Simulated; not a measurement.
**Nudged elastic band run: CH2BSSi**

Input:

```yaml
crystal:
  periodic: [false, false, false]
  atoms:
    - { symbol: Si, position_ang: [-0.262859, 1.538315, -0.054104] }
    - { symbol: C, position_ang: [0.455322, 0.20323, 0.81047] }
    - { symbol: B, position_ang: [0.092436, -0.906413, -0.072386] }
    - { symbol: S, position_ang: [-0.352864, -2.100825, -1.113865] }
    - { symbol: H, position_ang: [-0.949549, 1.035289, -1.325352] }
    - { symbol: H, position_ang: [1.017523, 0.230394, 1.755247] }
magnetization:
  spin_polarized: true
  initial_magnetization: 1
basis:
  gaussian: { orbitals: def2-SVP }
hamiltonian:
  xc: lda
neb:
  order_check: false
  images: 7
  f_tol: 0.05
  max_iterations: 60
  final_atoms:
    - { symbol: Si, position_ang: [0.05008822, 1.26758655, 0.40044922] }
    - { symbol: C, position_ang: [-0.01026601, -0.34977015, -0.10431943] }
    - { symbol: B, position_ang: [-0.06516096, -1.70720964, -0.53635939] }
    - { symbol: S, position_ang: [-0.13036503, -3.27518595, -1.03580679] }
    - { symbol: H, position_ang: [-0.58658917, 2.37387908, -0.38518671] }
    - { symbol: H, position_ang: [0.74230196, 1.6906901, 1.6612331] }
  initial_path:
    images:
      - { positions_ang: [[-0.262859, 1.538315, -0.054104], [0.455322, 0.20323, 0.81047], [0.092436, -0.906413, -0.072386], [-0.352864, -2.100825, -1.113865], [-0.949549, 1.035289, -1.325352], [1.017523, 0.230394, 1.755247]] }
      - { positions_ang: [[-0.18510204, 1.5139878, -0.02243358], [0.36835789, 0.09328689, 0.78534619], [0.07309493, -1.03352687, -0.09489121], [-0.30448734, -2.24400067, -1.12876558], [-0.94649417, 1.23407387, -1.23069275], [0.99463973, 0.43616898, 1.69144693]] }
      - { positions_ang: [[-0.10734508, 1.48966059, 0.00923684], [0.28139378, -0.01665621, 0.76022239], [0.05375387, -1.16064073, -0.11739642], [-0.25611069, -2.38717634, -1.14366617], [-0.94343934, 1.43285873, -1.13603349], [0.97175645, 0.64194396, 1.62764686]] }
      - { positions_ang: [[-0.02958811, 1.46533339, 0.04090726], [0.19442968, -0.12659932, 0.73509858], [0.0344128, -1.2877546, -0.13990163], [-0.20773403, -2.53035201, -1.15856675], [-0.94038451, 1.6316436, -1.04137424], [0.94887318, 0.84771894, 1.56384679]] }
      - { positions_ang: [[0.04816885, 1.44100618, 0.07257767], [0.10746557, -0.23654242, 0.70997478], [0.01507173, -1.41486847, -0.16240684], [-0.15935738, -2.67352768, -1.17346734], [-0.93732968, 1.83042847, -0.94671499], [0.92598991, 1.05349392, 1.50004672]] }
      - { positions_ang: [[0.04864869, 1.39765127, 0.15454556], [0.07803267, -0.26484935, 0.50640122], [-0.00498644, -1.48795376, -0.25589498], [-0.15210929, -2.82394225, -1.1390522], [-0.84964456, 1.96629112, -0.80633292], [0.88006792, 1.21279296, 1.54034331]] }
      - { positions_ang: [[0.04912854, 1.35429637, 0.23651345], [0.04859978, -0.29315629, 0.30282767], [-0.02504461, -1.56103905, -0.34938311], [-0.1448612, -2.97435681, -1.10463707], [-0.76195943, 2.10215378, -0.66595085], [0.83414593, 1.37209201, 1.58063991]] }
      - { positions_ang: [[0.04960838, 1.31094146, 0.31848133], [0.01916689, -0.32146322, 0.09925412], [-0.04510279, -1.63412434, -0.44287125], [-0.13761312, -3.12477138, -1.07022193], [-0.6742743, 2.23801643, -0.52556878], [0.78822394, 1.53139105, 1.62093651]] }
      - { positions_ang: [[0.05008822, 1.26758655, 0.40044922], [-0.01026601, -0.34977015, -0.10431943], [-0.06516096, -1.70720964, -0.53635939], [-0.13036503, -3.27518595, -1.03580679], [-0.58658917, 2.37387908, -0.38518671], [0.74230196, 1.6906901, 1.6612331]] }
```

Command:

```bash
$ dft run input.yaml --threads 2 --pin off --max-ram 3072MiB --backend cpu --events-out ev --progress --plain --runs-dir out
```

Output, in part (warnings, iteration lines, the closing report on the highest movable image, with atoms numbered from 0):

```
NEB end point (image 0): max|allowed force component| = 1.352e-2 eV/Å (the criterion of neb.relax_end_points is 1.000e-2)
NEB end point (image 8): max|allowed force component| = 1.456e-2 eV/Å (the criterion of neb.relax_end_points is 1.000e-2)
NEB iter   1: max|band force component| = 3.128e0 eV/Å  barrier→ = 3.0445 eV  barrier← = 2.4006 eV  Δτ_max = 0.2000 Å  (550 SCF iters)
NEB iter   2: max|band force component| = 2.050e0 eV/Å  barrier→ = 2.5505 eV  barrier← = 1.9066 eV  Δτ_max = 0.2000 Å  (261 SCF iters)
NEB iter   3: max|band force component| = 1.732e0 eV/Å  barrier→ = 2.2722 eV  barrier← = 1.6284 eV  Δτ_max = 0.2000 Å  (265 SCF iters)
NEB iter   4: max|band force component| = 1.599e0 eV/Å  barrier→ = 2.1161 eV  barrier← = 1.4723 eV  Δτ_max = 0.2000 Å  (258 SCF iters)
NEB iter   5: max|band force component| = 1.817e0 eV/Å  barrier→ = 2.0693 eV  barrier← = 1.4255 eV  Δτ_max = 0.1012 Å  (263 SCF iters)
NEB iter   6: max|band force component| = 1.456e0 eV/Å  barrier→ = 1.9783 eV  barrier← = 1.3344 eV  Δτ_max = 0.1029 Å  (239 SCF iters)
NEB iter   7: max|band force component| = 7.189e-1 eV/Å  barrier→ = 1.8584 eV  barrier← = 1.2146 eV  Δτ_max = 0.2000 Å  (243 SCF iters)
NEB iter   8: max|band force component| = 1.262e0 eV/Å  barrier→ = 1.6274 eV  barrier← = 0.9835 eV  CI = image 5  Δτ_max = 0.1968 Å  (255 SCF iters)
NEB iter   9: max|band force component| = 1.091e0 eV/Å  barrier→ = 1.8041 eV  barrier← = 1.1602 eV  CI = image 5  Δτ_max = 0.1941 Å  (250 SCF iters)
NEB iter  10: max|band force component| = 6.168e-1 eV/Å  barrier→ = 1.8273 eV  barrier← = 1.1835 eV  CI = image 5  Δτ_max = 0.0380 Å  (242 SCF iters)
NEB iter  11: max|band force component| = 2.371e-1 eV/Å  barrier→ = 1.8057 eV  barrier← = 1.1618 eV  CI = image 5  Δτ_max = 0.2000 Å  (237 SCF iters)
NEB iter  12: max|band force component| = 1.469e0 eV/Å  barrier→ = 1.7932 eV  barrier← = 1.1493 eV  CI = image 5  Δτ_max = 0.1009 Å  (253 SCF iters)
NEB iter  13: max|band force component| = 8.362e-1 eV/Å  barrier→ = 1.7911 eV  barrier← = 1.1472 eV  CI = image 5  Δτ_max = 0.1008 Å  (236 SCF iters)
NEB iter  14: max|band force component| = 5.255e-1 eV/Å  barrier→ = 1.7904 eV  barrier← = 1.1465 eV  CI = image 5  Δτ_max = 0.0997 Å  (239 SCF iters)
NEB iter  15: max|band force component| = 1.699e-1 eV/Å  barrier→ = 1.7902 eV  barrier← = 1.1463 eV  CI = image 5  Δτ_max = 0.0285 Å  (227 SCF iters)
NEB iter  16: max|band force component| = 8.740e-2 eV/Å  barrier→ = 1.7901 eV  barrier← = 1.1463 eV  CI = image 5  Δτ_max = 0.0453 Å  (234 SCF iters)
NEB iter  17: max|band force component| = 3.636e-1 eV/Å  barrier→ = 1.7901 eV  barrier← = 1.1462 eV  CI = image 5  Δτ_max = 0.0228 Å  (209 SCF iters)
NEB iter  18: max|band force component| = 7.345e-2 eV/Å  barrier→ = 1.7901 eV  barrier← = 1.1462 eV  CI = image 5  Δτ_max = 0.0208 Å  (185 SCF iters)
NEB iter  19: max|band force component| = 1.810e-2 eV/Å  barrier→ = 1.7901 eV  barrier← = 1.1462 eV  CI = image 5  Δτ_max = 0.0000 Å  (676 SCF iters)
Total energy: -20361.84590396 eV, -748.2840352158 hartree
Atom 0 at     0.296955     1.595161    -0.068596 Å, force     0.000705     0.000551    -0.000058 eV/Å
Atom 1 at    -0.065807    -0.083688    -0.257914 Å, force    -0.000144    -0.000369     0.000117 eV/Å
Atom 2 at     0.044650    -1.522845    -0.347486 Å, force     0.000567    -0.000684     0.000524 eV/Å
Atom 3 at     0.118291    -3.154989    -0.450266 Å, force    -0.000291     0.000731    -0.000122 eV/Å
Atom 4 at    -0.950323     2.470872    -0.065478 Å, force    -0.000298     0.000026     0.000282 eV/Å
Atom 5 at     0.556243     0.695478     1.189751 Å, force    -0.000539    -0.000255    -0.000742 eV/Å
Dipole moment:     0.013533     0.527069     0.077573 e Å
```

It converged. The profile has 2 maxima (images 3, 5) with wells between them (image 4): this band takes more than one step, which may be the mechanism or a detour left from its start path. Neighbouring images differ by up to 1.4 eV, so the band resolves the path poorly. A vibrational analysis at the climbing image gives one clearly imaginary mode, 1091i cm⁻¹: a first-order saddle point.

Final band (atoms are numbered from 1 in the order of the input):

| image | path coordinate (Å) | energy (eV) | C2–H6 (Å) | Si1–H6 (Å) |
| --- | --- | --- | --- | --- |
| 0 | 0.00 | 0.00 | 1.10 | 2.57 |
| 1 | 0.86 | 0.07 | 1.10 | 2.48 |
| 2 | 1.71 | 0.26 | 1.11 | 2.37 |
| 3 | 2.57 | 0.66 | 1.13 | 2.23 |
| 4 | 3.42 | 0.44 | 1.14 | 2.11 |
| 5 | 4.28 | 1.79 | 1.76 | 1.57 |
| 6 | 4.88 | 1.12 | 2.38 | 1.49 |
| 7 | 5.49 | 0.70 | 2.72 | 1.50 |
| 8 | 6.10 | 0.64 | 2.80 | 1.50 |

The run took 79 s on 2 threads of Intel(R) Xeon(R) Platinum 8488C (Sapphire Rapids) (shared host), peak memory 0.17 GiB.
